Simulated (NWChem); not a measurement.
```tsv
	SMILES	formula	geometry optimised at
A	[PH2][InH2]	InPH4	PBE0/def2-SVP
B	[GeH3][Cd][I]	CdGeH3I	PBE0/def2-SVP
C	F[Si](Cl)(Cl)[SeH]	SiHSeCl2F	B3LYP/6-31G* (spherical d)
D	C[O][Cd][F]	CH3CdFO	PBE0/def2-SVP
```

Rank by dipole moment, lowest first, as NWChem gives it at RPBE/def2-SVP; def2 core potentials past Kr. Flexible species stand in one conformer each, which need not be the lowest.

A (0.80 D), C (1.22 D), D (1.64 D), B (2.13 D)
